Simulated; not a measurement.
Ir XXXIV, 44 electrons, occupied as [Ar] 3d10 4s2 4p4 4d10 (not the ground configuration). All-electron calculation, Dirac Kohn-Sham, exchange-only PBE, spin-unpolarised, spherical densities, point nucleus; open shells are shared between the two j in proportion to 2j + 1. Program: a radial shooting solver on a logarithmic mesh with Libxc functionals.

Normalised radial functions P(r) = r R(r) (large component), r in bohr:

```
   r/bohr * 3d5/2, o 4s1/2, + 4d5/2 (the largest magnitude, 2.46, reaches the edge; | marks zero, & curves that meet)
 0.002481                             &   o
 0.002797                             &   o
 0.003154                             &   o
 0.003556                             &    o
 0.004009                             &    o
 0.004521                             &    o
 0.005097                             &    o
 0.005793                             &    o
 0.006531                             &     o
 0.007364                             &     o
 0.008303                             &     o
 0.009362                             &    o
  0.01056                             &    o
   0.0119                             &    o
  0.01353                             &   o
  0.01525                             +* o
   0.0172                             |&o
  0.01939                             |&
  0.02186                            o|+*
  0.02465                           o |+*
  0.02779                         o   | +*
  0.03158                       o     | + *
  0.03561                      o      |  + *
  0.04015                     o       |   + *
  0.04527                    o        |   +   *
  0.05104                    o        |     +  *
  0.05755                     o       |      +    *
  0.06489                       o     |       +     *
  0.07375                          o  |        +       *
  0.08315                             o          +       *
  0.09375                             |   o       +         *
   0.1057                             |      o    +           *
   0.1192                             |          o+             *
   0.1344                             |          +o              *
   0.1515                             |        +   o             *
   0.1722                             |     +   o               *
   0.1942                             | +   o                 *
   0.2189                          +  |o                   *
   0.2468                     + o     |                *
   0.2783                 &           |             *
   0.3138           o +               |         *
   0.3538         o+                  |      *
   0.4021        o +                  |   *
   0.4533          o+                 | *
   0.5111             +o              |*
   0.5763                + o          |*
   0.6498                    + o      *
   0.7326                       + o   *
    0.826                          +o *
   0.9388                           +o*
    1.059                            +&
    1.193                             &
    1.346                             &
```

3d5/2: eigenvalue -3287.4 eV, 0 radial nodes, <r> = 0.174 bohr, 90 % of the charge inside 0.268 bohr. 4s1/2: eigenvalue -1817.9 eV, 3 radial nodes at r = 0.0206, 0.0833, 0.221 bohr, <r> = 0.395 bohr, 90 % of the charge inside 0.560 bohr. 4d5/2: eigenvalue -1411.0 eV, 1 radial node at r = 0.205 bohr, <r> = 0.417 bohr, 90 % of the charge inside 0.608 bohr.

Run time: the calculation behind this took 0.1 s of wall time on one thread of Arm Neoverse V2. The host was shared, so the time is rough.
